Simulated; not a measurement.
Gas-phase electronic energies from the program, PBE0-D4/def2-TZVP geometries. CBS: MP2 limit from def2 TZ/QZ plus the TZ coupled-cluster correction, frozen cores. This one scheme is used for every species. DFT in def2-TZVPP. B3LYP here is the variant with VWN-RPA as its local correlation; programs differ in this. Open shells (•) are unrestricted, without spin–orbit coupling. One conformer a species, not always the lowest.

`[CH3][Al]([CH3])[OH]` + `F[C](F)F`• → `[CH2][Al]([CH3])[OH]`• + `FC(F)F`  (hydrogen abstraction from a C–H bond)

```tsv
level	ΔE (eV)
PBE-D4	-0.16
BLYP-D4	-0.22
ωB97M-V	-0.34
B3LYP	-0.29
```

Problem. What does CCSD(T)/CBS give? (Best estimate.)

Solution. The calculation gave: -0.38 eV. The listed levels differ from it by 0.22, 0.16, 0.04, 0.09 eV.

Problem. What do rigid-rotor, harmonic-oscillator terms from PBE0-D4/def2-TZVP frequencies (298.15 K, 1 bar) make of the CCSD(T)/CBS value? (Best estimate.)

Solution. The program gave: ΔZPE = +0.01 eV, ΔH = -0.37 eV, ΔS = -15 J/(mol·K), ΔG = -0.33 eV. Open shells count their whole term as degenerate. Modes under 50 cm⁻¹ make the entropy rough.

Largest T1 diagnostic among the species: 0.014.

Leaving LDA and LC-ωPBE aside and taking each functional with its dispersion term where it has one, the values, not all of them listed here, spread over 0.22 eV, from BHLYP-D4 to PBE-D4. LDA lies +0.08 eV from PBE without D4. From BLYP to BHLYP (50 % exact exchange), in def2-TZVPP and without D4, ΔE moves by −0.16 eV.

CCSD(T)/CBS has its own doubt, a few kJ/mol and more with outer-core shells, so smaller differences from it don't rank the levels.

Wall-clock times of runs on species here (4 to 11 atoms): LC-wPBE/def2-TZVPP single point, 0.7 s on 4 threads; PBE0-D4/def2-TZVPP single point (4 runs), 0.65 to 6.5 s each on 2 to 4 threads; wB97M-V/def2-TZVPP single point (4 runs), 2.4 to 25 s each on 2 to 4 threads; CCSD(T)/def2-TZVPP single point (4 runs), 4.3 s to 3.7 min each on 2 to 4 threads. The processor was Arm Neoverse V2 (where recorded). Some hosts were shared, so the times are rough. The program was a development build.
